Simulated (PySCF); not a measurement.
Geometry (Å), atoms numbered from 1 in this order:
```xyz
16

C    -0.7665    1.6749   -0.0675
S    -1.1068    0.1336   -0.9421
C    -1.7934   -0.8746    0.3895
Al    1.1428   -0.8599   -1.2440
C     1.7190   -0.6961    0.6693
N     2.2590    0.3548    1.1706
H    -1.7113    2.1083    0.2875
H    -0.0728    1.4981    0.7679
H    -0.3028    2.3539   -0.7957
H    -2.7713   -0.4727    0.6879
H    -1.1076   -0.9025    1.2475
H    -1.9226   -1.8886   -0.0125
H     1.7697    0.2953   -2.1642
H     0.6901   -2.2785   -1.8289
H     1.5106   -1.4869    1.4240
H     2.4449    1.0387    0.4215
```

No solvent model, single conformer, no relativistic terms, fast rotation and ring inversion assumed for equivalent nuclei. PBE0-D3(BJ)/def2-SVP structure; PBE0/pcSseg-1 with gauge-including orbitals; PySCF 2.14.

δ = σ(ref) − σ, references computed at the same level: 13C and 1H vs TMS; CS2 for 33S; 27Al against AlH4-; NH3 for 15N.

```tsv
atoms	nucleus	count	Hirshfeld charge	δ (ppm)
N6	15N	1	-0.24	485.2
S2	33S	1	0.16	-93
Al4	27Al	1	0.30	56.7
C5	13C	1	-0.11	?
H15	1H	1	0.02	9.97
H13/H14	1H	2	-0.19	?
C1/C3	13C	2	-0.10	?
H7/H8/H9/H10/H11/H12	1H	6	0.06	2.01
H16	1H	1	0.09	12.65
```

Q: Fill in the missing shifts.

A: 
- C5: 222.1 ppm, carbon bonded to Al, N, H
- C1/C3: 21.1 ppm, carbon bonded to S, 3 H
- H13/H14: 3.97 ppm, hydrogen on an aluminium bonded to C, S

OH and NH positions are those of a molecule without intermolecular hydrogen bonds; in solution they move with solvent, concentration and temperature, and exchange usually removes their couplings. Hydrides on Al or Ga are broadened by the quadrupolar metal nucleus. Shifts are as computed. Against solution values, carbons near 30 ppm lie about +2 ppm off and those near 130 ppm about +5 ppm. Of 1313 compounds with measured shifts, 239 miss one by over three times the rms of a fit or turn the order of signals round; such compounds aren't used in these exercises. Experimental scales use liquid or dissolved standards, which lie at an offset from isolated NH3 (liquid NH3: subtract about 20 ppm). Unscaled 15N shifts of sp2 nitrogen come out 20 to 40 ppm too high even then.

Run time: the PBE0/pcSseg-1 NMR shielding run behind this (16 atoms in its input) took 21 s on one thread of Arm Neoverse V1, with a peak memory of 0.95 GiB. The host was shared, so the time is rough.
